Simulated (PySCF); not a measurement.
Lowest singlet excitation (eV) of eight silicon and germanium compounds: TDA-PBE beside TDA-PBE0, computed with PySCF for isolated molecules in the bases named; differences from unrounded values. The eight are the first of their class met in an unordered collection, after screening for sound electronic states; none was chosen by its value. Each molecule has one DFT geometry for both levels.

```
molecule                                                  basis  TDA-PBE0  TDA-PBE  difference
----------------------------------------------------  ---------  --------  -------  ----------
CH₇ClGeSi, SMILES Cl[SiH2][CH2][GeH3]                 def2-SVPD      7.28      [?]         [?]
CH₄Cl₂OSi, SMILES CO[SiH](Cl)Cl                       def2-SVPD      7.80      [?]         [?]
CH₅F₂NSi, SMILES N[SiH2]C(F)F                         def2-SVPD      6.33     5.64       -0.69
CH5FO2Si2, SMILES F[Si@H]1OC[SiH2]O1                  def2-SVPD      6.81     5.96       -0.85
CH6S3Si, SMILES S[Si](S)(S)C                          def2-SVPD      5.79     5.21       -0.58
C3H8Si2, SMILES C#C[Si@@H](C)[SiH3]                   def2-SVPD      5.84      [?]         [?]
C₂H₅NO₂Si, SMILES O=C/N=C/O[SiH3]                     def2-SVPD      4.18     3.61       -0.58
B(F)(OMe)(OSiH3) (CH₆BFO₂Si), SMILES O([SiH3])B(OC)F  def2-SVPD      7.58     6.60       -0.97
```

Task: Some entries are withheld; supply them. (Estimate from the structure and the level; the computed values follow.)

Result: 
- C3H8Si2, SMILES C#C[Si@@H](C)[SiH3], TDA-PBE: 5.54
- C3H8Si2, SMILES C#C[Si@@H](C)[SiH3], difference: -0.30
- CH₇ClGeSi, SMILES Cl[SiH2][CH2][GeH3], TDA-PBE: 6.61
- CH₇ClGeSi, SMILES Cl[SiH2][CH2][GeH3], difference: -0.67
- CH₄Cl₂OSi, SMILES CO[SiH](Cl)Cl, TDA-PBE: 6.71
- CH₄Cl₂OSi, SMILES CO[SiH](Cl)Cl, difference: -1.09

TDA-PBE lies below TDA-PBE0 in 8 and above it in 0 of the eight; the mean signed difference is -0.72 and the largest -1.09 eV.
